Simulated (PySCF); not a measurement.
Gas-phase reaction: 2 CF3Br = Br2 + CF4 + CF2

Energies from PySCF, thermal terms from the rigid-rotor harmonic-oscillator model, ideal gas at 1 bar. † marks an energy on the PBE0/def2-TZVP geometry and frequencies; other levels use their own. All species are closed-shell singlets. B3LYP is the form with VWN-RPA correlation. Br: all electrons, no relativistic terms.

```json
[
 {"level": "B3LYP/def2-TZVP†", "ΔH°(298 K), kJ": "___"},
 {"level": "BLYP/def2-TZVP†", "ΔH°(298 K), kJ": "___"},
 {"level": "PBE/def2-SVP", "ΔH°(298 K), kJ": "238"},
 {"level": "PBE0/def2-SVP†", "ΔH°(298 K), kJ": "239"},
 {"level": "r2SCAN/def2-TZVP†", "ΔH°(298 K), kJ": "237"},
 {"level": "LDA/def2-TZVP†", "ΔH°(298 K), kJ": "___"}
]
```

Task: Complete the blanks.

Result: 
- B3LYP/def2-TZVP†, ΔH°(298 K), kJ: 195
- BLYP/def2-TZVP†, ΔH°(298 K), kJ: 184
- LDA/def2-TZVP†, ΔH°(298 K), kJ: 285
